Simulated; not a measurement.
Reaction (cleavage of the B–B bond): `CBBN` + silanol → `NBO[SiH3]` + `BC`

Isolated molecules relaxed with PBE0-D4/def2-TZVP; ΔE leaves out vibrations. CCSD(T)/CBS is the MP2 limit (def2-TZVPP, def2-QZVPP) plus CCSD(T) − MP2 in def2-TZVPP, frozen cores. This one scheme is used for every species. Each species was taken in one conformer, which may not be the lowest.

| species | CCSD(T)/CBS(def2) energy (Eh) |
| --- | --- |
| `CBBN` | -146.57531 |
| `O[SiH3]` | -366.69042 |
| `NBO[SiH3]` | -447.48791 |
| `BC` | -65.83255 |

Problem. Work out ΔE.

Solution. ΔE = (-447.48791) + (-65.83255) − (-146.57531) − (-366.69042) = -0.05473 Eh = -34.3 kcal/mol.

Largest T1 diagnostic among the species: 0.012.

Leaving LDA and LC-ωPBE aside and taking each functional with its dispersion term where it has one, the values, not all of them listed here, spread over 6.2 kcal/mol, from BHLYP-D4 to revPBE-D4. LDA lies −1.4 kcal/mol from PBE without D4. At CCSD(T), def2-SVP lies −3.6 kcal/mol from the extrapolated value and def2-TZVPP −0.4 kcal/mol. From r2SCAN to r2SCAN0 (25 % exact exchange), in def2-TZVPP and without D4, ΔE moves by −0.8 kcal/mol.

Wall times of runs on species here (6 to 11 atoms): revPBE-D4/def2-TZVPP single point (4 runs), 0.8 to 2.4 s each; PBE0-D4/def2-TZVP vibrational analysis (4 runs), 22 s to 2.1 min each. They ran on 2 threads of AMD EPYC 7R13 or Arm Neoverse V2 (where recorded). Some hosts were shared with other jobs. The program was a development build.
